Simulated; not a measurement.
Born–Oppenheimer molecular dynamics of CH$_{5}$AlCl$_{2}$Si (10 atoms, charge 0, multiplicity 1). It goes on from the last frame of an earlier run, with new velocities.

Computed with an electronic-structure code, RKS B3LYP-D4/STO-3G.

* ensemble: NVE (velocity Verlet)
* time step: 0.5 fs
* steps asked: 266
* starting velocities drawn for: 400 K
* seed: 351378

Frames 2.5 fs apart, positions in Å.

Velocities at 40.0 fs (Å/ps):

```
C 2.61 -2.39 5.91
Si 0.89 0.42 0.33
Al -1.84 1.34 -2.14
Cl -0.12 0.82 1.95
Cl 1.77 -1.39 -1.66
H -17.05 -10.91 -7.93
H -27.20 -16.61 1.44
H -0.19 -13.91 -24.22
H -20.31 22.23 -1.42
H -0.05 19.88 -0.32
```

```xyz
10
Properties=species:S:1:pos:R:3 time_fs=40.0 energy_less_start_eV=0.164 T=246
C -0.604 0.304 1.495
Si 0.151 0.737 -0.165
Al 0.702 -0.991 -1.481
Cl -0.116 -2.904 -1.297
Cl 1.839 -0.671 -3.233
H -0.208 -0.661 2.029
H -0.351 1.081 2.136
H -1.696 0.226 1.456
H -0.703 1.660 -0.948
H 1.400 1.585 0.008
10
Properties=species:S:1:pos:R:3 time_fs=42.5 energy_less_start_eV=-0.032 T=431
C -0.598 0.290 1.508
Si 0.154 0.741 -0.165
Al 0.698 -0.988 -1.487
Cl -0.116 -2.902 -1.292
Cl 1.843 -0.674 -3.236
H -0.265 -0.642 1.971
H -0.407 1.103 2.198
H -1.694 0.192 1.395
H -0.744 1.689 -0.931
H 1.364 1.604 0.010
10
Properties=species:S:1:pos:R:3 time_fs=45.0 energy_less_start_eV=0.095 T=311
C -0.596 0.276 1.518
Si 0.158 0.749 -0.164
Al 0.694 -0.986 -1.496
Cl -0.116 -2.899 -1.287
Cl 1.847 -0.678 -3.239
H -0.296 -0.636 1.907
H -0.460 1.148 2.291
H -1.677 0.164 1.340
H -0.756 1.656 -0.870
H 1.288 1.577 0.019
10
Properties=species:S:1:pos:R:3 time_fs=47.5 energy_less_start_eV=0.019 T=383
C -0.599 0.279 1.526
Si 0.160 0.758 -0.163
Al 0.690 -0.986 -1.508
Cl -0.116 -2.897 -1.282
Cl 1.851 -0.682 -3.241
H -0.262 -0.733 1.901
H -0.522 1.086 2.305
H -1.661 0.147 1.298
H -0.766 1.595 -0.798
H 1.261 1.569 0.043
10
Properties=species:S:1:pos:R:3 time_fs=50.0 energy_less_start_eV=0.109 T=298
C -0.603 0.280 1.532
Si 0.161 0.765 -0.159
Al 0.687 -0.986 -1.520
Cl -0.116 -2.895 -1.278
Cl 1.854 -0.687 -3.243
H -0.223 -0.765 1.895
H -0.571 0.981 2.293
H -1.663 0.131 1.275
H -0.826 1.567 -0.763
H 1.318 1.607 0.080
10
Properties=species:S:1:pos:R:3 time_fs=52.5 energy_less_start_eV=-0.005 T=405
C -0.607 0.262 1.526
Si 0.163 0.772 -0.151
Al 0.683 -0.986 -1.534
Cl -0.115 -2.892 -1.273
Cl 1.856 -0.692 -3.243
H -0.216 -0.677 1.867
H -0.591 0.967 2.371
H -1.670 0.107 1.275
H -0.918 1.573 -0.765
H 1.376 1.644 0.107
10
Properties=species:S:1:pos:R:3 time_fs=55.0 energy_less_start_eV=0.161 T=249
C -0.614 0.245 1.514
Si 0.166 0.782 -0.141
Al 0.680 -0.985 -1.548
Cl -0.114 -2.890 -1.268
Cl 1.859 -0.697 -3.244
H -0.187 -0.637 1.865
H -0.588 0.971 2.430
H -1.673 0.072 1.296
H -0.968 1.568 -0.767
H 1.369 1.637 0.110
10
Properties=species:S:1:pos:R:3 time_fs=57.5 energy_less_start_eV=-0.032 T=431
C -0.624 0.241 1.505
Si 0.168 0.794 -0.130
Al 0.676 -0.984 -1.562
Cl -0.113 -2.887 -1.263
Cl 1.861 -0.702 -3.244
H -0.119 -0.712 1.902
H -0.573 0.927 2.369
H -1.682 0.022 1.331
H -0.939 1.538 -0.752
H 1.310 1.604 0.094
10
Properties=species:S:1:pos:R:3 time_fs=60.0 energy_less_start_eV=0.129 T=280
C -0.628 0.229 1.499
Si 0.167 0.805 -0.119
Al 0.672 -0.981 -1.573
Cl -0.112 -2.885 -1.259
Cl 1.864 -0.707 -3.245
H -0.099 -0.729 1.903
H -0.552 0.909 2.280
H -1.693 -0.038 1.368
H -0.869 1.512 -0.740
H 1.280 1.603 0.080
10
Properties=species:S:1:pos:R:3 time_fs=62.5 energy_less_start_eV=-0.048 T=446
C -0.627 0.200 1.490
Si 0.164 0.811 -0.109
Al 0.667 -0.977 -1.583
Cl -0.111 -2.883 -1.254
Cl 1.867 -0.713 -3.246
H -0.132 -0.660 1.861
H -0.527 0.991 2.273
H -1.686 -0.090 1.400
H -0.833 1.543 -0.770
H 1.318 1.661 0.085
10
Properties=species:S:1:pos:R:3 time_fs=65.0 energy_less_start_eV=0.115 T=292
C -0.627 0.177 1.482
Si 0.161 0.813 -0.100
Al 0.661 -0.971 -1.591
Cl -0.110 -2.881 -1.250
Cl 1.870 -0.718 -3.247
H -0.116 -0.660 1.853
H -0.520 1.049 2.250
H -1.672 -0.121 1.418
H -0.835 1.623 -0.831
H 1.355 1.720 0.102
10
Properties=species:S:1:pos:R:3 time_fs=67.5 energy_less_start_eV=0.102 T=303
C -0.626 0.170 1.479
Si 0.159 0.815 -0.094
Al 0.654 -0.962 -1.595
Cl -0.108 -2.878 -1.246
Cl 1.874 -0.724 -3.250
H -0.038 -0.739 1.895
H -0.539 1.005 2.168
H -1.677 -0.135 1.416
H -0.814 1.690 -0.868
H 1.330 1.724 0.126
```

Of the whole run (133 fs, mean temperature of the second half 327 K): The conserved energy stayed within 0.52 meV per atom of its start (net change 0.12 meV per atom), so the integration is sound. A run of 0.13 ps of so small a system gives no equilibrium averages. Limits of this set-up: minimal basis.

The run took 8.6 min on 1 thread of Arm Neoverse V1 (shared host), peak memory 0.1 GiB.
